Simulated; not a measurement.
**Nudged elastic band run: GeH5O**

input.yaml

```yaml
crystal:
  periodic: [false, false, false]
  atoms:
    - { symbol: Ge, position_ang: [-0.051897, -0.026897, -0.079555] }
    - { symbol: H, position_ang: [0.004218, -0.038919, 1.484804] }
    - { symbol: O, position_ang: [1.619766, -0.02752, -0.763262] }
    - { symbol: H, position_ang: [2.081485, -0.857835, -0.560701] }
    - { symbol: H, position_ang: [-0.662737, 1.285398, -0.610304] }
    - { symbol: H, position_ang: [-0.833655, -1.27073, -0.583015] }
    - { symbol: H, position_ang: [0.03742, -0.015596, 3.344134] }
magnetization:
  spin_polarized: true
  initial_magnetization: 1
basis:
  gaussian: { orbitals: def2-TZVP }
hamiltonian:
  xc: pbe
  dispersion: d4
neb:
  order_check: false
  images: 9
  f_tol: 0.03
  max_iterations: 60
  final_atoms:
    - { symbol: Ge, position_ang: [-0.03008161, -0.02841365, -0.38837194] }
    - { symbol: H, position_ang: [-0.06329218, 0.0109217, 2.87046253] }
    - { symbol: O, position_ang: [1.67099354, -0.02185449, -1.01434277] }
    - { symbol: H, position_ang: [2.07762177, -0.9007829, -0.92342177] }
    - { symbol: H, position_ang: [-0.62760682, 1.27872454, -0.99568614] }
    - { symbol: H, position_ang: [-0.75926504, -1.30743877, -0.94092339] }
    - { symbol: H, position_ang: [-0.07376965, 0.01674458, 3.62438448] }
  initial_path:
    images:
      - { positions_ang: [[-0.051897, -0.026897, -0.079555], [0.004218, -0.038919, 1.484804], [1.619766, -0.02752, -0.763262], [2.081485, -0.857835, -0.560701], [-0.662737, 1.285398, -0.610304], [-0.833655, -1.27073, -0.583015], [0.03742, -0.015596, 3.344134]] }
      - { positions_ang: [[-0.04145073, -0.02154928, -0.06372315], [0.00299685, -0.03114294, 1.54776377], [1.62984491, -0.0219093, -0.72815657], [2.06261226, -0.87655512, -0.58935687], [-0.67610593, 1.28117588, -0.59175946], [-0.81261878, -1.26964647, -0.56989435], [0.02932143, -0.01247178, 3.22722763]] }
      - { positions_ang: [[-0.03100446, -0.01620156, -0.0478913], [0.0017757, -0.02336688, 1.61072355], [1.63992381, -0.0162986, -0.69305114], [2.04373951, -0.89527523, -0.61801274], [-0.68947487, 1.27695376, -0.57321492], [-0.79158255, -1.26856294, -0.5567737], [0.02122285, -0.00934755, 3.11032125]] }
      - { positions_ang: [[-0.02055819, -0.01085384, -0.03205945], [0.00055455, -0.01559083, 1.67368332], [1.65000272, -0.0106879, -0.65794571], [2.02486677, -0.91399535, -0.64666861], [-0.7028438, 1.27273164, -0.55467038], [-0.77054633, -1.26747941, -0.54365304], [0.01312428, -0.00622333, 2.99341488]] }
      - { positions_ang: [[-0.01011192, -0.00550612, -0.0162276], [-0.0006666, -0.00781477, 1.7366431], [1.66008162, -0.0050772, -0.62284028], [2.00599402, -0.93271546, -0.67532448], [-0.71621274, 1.26850952, -0.53612584], [-0.7495101, -1.26639588, -0.53053239], [0.00502571, -0.0030991, 2.87650851]] }
      - { positions_ang: [[0.00033435, -0.0001584, -0.00039575], [-0.00188775, -3.871e-05, 1.79960287], [1.67016053, 0.0005335, -0.58773485], [1.98712128, -0.95143558, -0.70398036], [-0.72958167, 1.2642874, -0.51758131], [-0.72847388, -1.26531235, -0.51741174], [-0.00307286, 2.512e-05, 2.75960214]] }
      - { positions_ang: [[-0.00574884, -0.00580945, -0.07799099], [-0.01416863, 0.00215337, 2.0137748], [1.67032713, -0.0039441, -0.67305644], [2.00522138, -0.94130504, -0.74786864], [-0.7091867, 1.26717483, -0.61320227], [-0.73463211, -1.27373763, -0.60211407], [-0.01721222, 0.00336901, 2.93255861]] }
      - { positions_ang: [[-0.01183203, -0.0114605, -0.15558623], [-0.02644952, 0.00434545, 2.22794673], [1.67049373, -0.0084217, -0.75837802], [2.02332148, -0.9311745, -0.79175692], [-0.68879173, 1.27006226, -0.70882324], [-0.74079035, -1.28216292, -0.6868164], [-0.03135158, 0.00671291, 3.10551507]] }
      - { positions_ang: [[-0.01791523, -0.01711155, -0.23318147], [-0.03873041, 0.00653754, 2.44211866], [1.67066033, -0.0128993, -0.8436996], [2.04142157, -0.92104397, -0.8356452], [-0.66839676, 1.27294968, -0.80444421], [-0.74694858, -1.2905882, -0.77151873], [-0.04549093, 0.0100568, 3.27847154]] }
      - { positions_ang: [[-0.02399842, -0.0227626, -0.3107767], [-0.05101129, 0.00872962, 2.6562906], [1.67082693, -0.0173769, -0.92902118], [2.05952167, -0.91091343, -0.87953349], [-0.64800179, 1.27583711, -0.90006517], [-0.75310681, -1.29901349, -0.85622106], [-0.05963029, 0.01340069, 3.45142801]] }
      - { positions_ang: [[-0.03008161, -0.02841365, -0.38837194], [-0.06329218, 0.0109217, 2.87046253], [1.67099354, -0.02185449, -1.01434277], [2.07762177, -0.9007829, -0.92342177], [-0.62760682, 1.27872454, -0.99568614], [-0.75926504, -1.30743877, -0.94092339], [-0.07376965, 0.01674458, 3.62438448]] }
```

Command:

```bash
$ dft run input.yaml --threads 4 --pin off --max-ram 5120MiB --backend cpu --events-out ev --progress --plain --runs-dir out
```

Output, in part (warnings, iteration lines, the closing report on the highest movable image, with atoms numbered from 0):

```
NEB end point (image 0): max|allowed force component| = 1.158e-2 eV/Å (the criterion of neb.relax_end_points is 1.000e-2)
NEB end point (image 10): max|allowed force component| = 4.294e-3 eV/Å (the criterion of neb.relax_end_points is 1.000e-2)
NEB iter   1: max|band force component| = 2.247e0 eV/Å  barrier→ = 0.0051 eV  barrier← = 0.9750 eV  Δτ_max = 0.2000 Å  (321 SCF iters)
NEB iter   2: max|band force component| = 1.662e0 eV/Å  barrier→ = 0.0000 eV  barrier← = 0.9699 eV  Δτ_max = 0.1982 Å  (296 SCF iters)
NEB iter   3: max|band force component| = 1.034e1 eV/Å  barrier→ = 0.0000 eV  barrier← = 0.9699 eV  Δτ_max = 0.0999 Å  (293 SCF iters)
NEB iter   4: max|band force component| = 1.704e0 eV/Å  barrier→ = 0.0000 eV  barrier← = 0.9699 eV  Δτ_max = 0.1420 Å  (280 SCF iters)
NEB iter   5: max|band force component| = 6.110e-1 eV/Å  barrier→ = 0.0000 eV  barrier← = 0.9699 eV  Δτ_max = 0.0663 Å  (281 SCF iters)
NEB iter   6: max|band force component| = 1.500e-1 eV/Å  barrier→ = -0.0133 eV  barrier← = 0.9567 eV  CI = image 1  Δτ_max = 0.0984 Å  (268 SCF iters)
NEB iter   7: max|band force component| = 1.902e-1 eV/Å  barrier→ = -0.0019 eV  barrier← = 0.9680 eV  CI = image 1  Δτ_max = 0.0454 Å  (286 SCF iters)
NEB iter   8: max|band force component| = 7.421e-2 eV/Å  barrier→ = -0.0007 eV  barrier← = 0.9692 eV  CI = image 1  Δτ_max = 0.0455 Å  (287 SCF iters)
NEB iter   9: max|band force component| = 3.953e-2 eV/Å  barrier→ = -0.0005 eV  barrier← = 0.9694 eV  CI = image 1  Δτ_max = 0.0301 Å  (285 SCF iters)
NEB iter  10: max|band force component| = 1.993e-2 eV/Å  barrier→ = -0.0003 eV  barrier← = 0.9696 eV  CI = image 1  Δτ_max = 0.0000 Å  (554 SCF iters)
Total energy: -58634.28483224 eV, -2154.7702238390 hartree
Atom 0 at    -0.054871    -0.026780    -0.078636 Å, force     0.017037    -0.001994    -0.013342 eV/Å
Atom 1 at     0.007105    -0.038124     1.486112 Å, force    -0.000414    -0.001326     0.017870 eV/Å
Atom 2 at     1.615894    -0.032304    -0.766959 Å, force    -0.007652    -0.005789     0.004145 eV/Å
Atom 3 at     2.086455    -0.850319    -0.536014 Å, force    -0.008880     0.008516     0.001407 eV/Å
Atom 4 at    -0.663922     1.287326    -0.606615 Å, force    -0.000311    -0.000596    -0.001911 eV/Å
Atom 5 at    -0.842144    -1.269215    -0.577143 Å, force    -0.000355     0.001767     0.000469 eV/Å
Atom 6 at     0.046084    -0.022682     3.311355 Å, force     0.000574    -0.000579    -0.008637 eV/Å
Dipole moment:    -0.090402    -0.237618     0.112927 e Å
```

The forces met the threshold. The highest image is an end point: on this band no image between the ends rises above it. A vibrational analysis next to that end finds imaginary modes (270i cm⁻¹), so it isn't a minimum.

Final band (atoms are numbered from 1 in the order of the input):

| image | path coordinate (Å) | energy (eV) | Ge1–H2 (Å) | H2–H7 (Å) |
| --- | --- | --- | --- | --- |
| 0 | 0.00 | 0.000 | 1.57 | 1.86 |
| 1 | 0.05 | 0.000 | 1.57 | 1.83 |
| 2 | 0.31 | -0.028 | 1.61 | 1.50 |
| 3 | 0.58 | -0.251 | 1.79 | 1.12 |
| 4 | 0.84 | -0.739 | 2.09 | 0.81 |
| 5 | 1.11 | -0.853 | 2.33 | 0.77 |
| 6 | 1.38 | -0.914 | 2.55 | 0.76 |
| 7 | 1.65 | -0.948 | 2.76 | 0.76 |
| 8 | 1.91 | -0.964 | 2.99 | 0.76 |
| 9 | 2.18 | -0.970 | 3.20 | 0.75 |
| 10 | 2.45 | -0.970 | 3.26 | 0.75 |

Time of the run: 110 s on 4 threads of Arm Neoverse V1 (shared host), peak memory 0.19 GiB.
